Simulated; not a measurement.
Reactions of CH₄B₂O (`BB1CO1`).

Computed with an electronic-structure code on PBE0-D4/def2-TZVP structures; ΔE is electronic, products minus reactants. CCSD(T)/CBS is the MP2 limit (def2-TZVPP, def2-QZVPP) plus CCSD(T) − MP2 in def2-TZVPP, frozen cores. This one scheme is used for every species. Functionals use def2-TZVPP. B3LYP here is the variant with VWN-RPA as its local correlation; programs differ in this. Each species was taken in one conformer, which may not be the lowest.

```
                                                        reaction  B3LYP-D4 (kJ/mol)  MP2/CBS(def2) (kJ/mol)  CCSD(T)/CBS(def2) (kJ/mol)
                                 `BB1CO1` + H₂S → `BS` + `B1CO1`                -99                    -109                        -102
`BB1CO1` + `[OH][Al]([Cl])[Cl]` → `B[O][Al]([Cl])[Cl]` + `B1CO1`               -140                    -143                        -139
             `BB1CO1` + `FC([SiH3])S` → `BSC(F)[SiH3]` + `B1CO1`                -94                    -106                         -99
                                 `BB1CO1` + NH₃ → `BN` + `B1CO1`               -148                    -152                        -147
                       `BB1CO1` + `C=CNC` → `BN(C)C=C` + `B1CO1`               -157                    -174                        -166
             `BB1CO1` + `FC1N[SiH2]1` → `BN1[SiH2]C1F` + `B1CO1`               -136                    -142                        -136
                           `BB1CO1` + SiH₄ → `[SiH3]B1CO1` + BH₃                 16                       8                           9
```

Largest T1 diagnostic: 0.016, for `BB1CO1`.

Wall-clock times of runs on species here (3 to 13 atoms): PBE0-D4/def2-TZVPP single point (17 runs), 0.25 to 4.6 s each on 2 to 4 threads; CCSD(T)/def2-QZVPP single point (6 runs), 4.6 to 18 s each on 2 threads; MP2/def2-QZVPP single point (11 runs), 5.5 to 26 s each on 2 to 4 threads; PBE0-D4/def2-TZVP vibrational analysis (16 runs), 2.9 s to 2.7 min each on 2 to 4 threads. They ran on various AMD EPYC, Arm Neoverse and Intel Xeon processors (where recorded). Some hosts were shared, and the program was a development build.
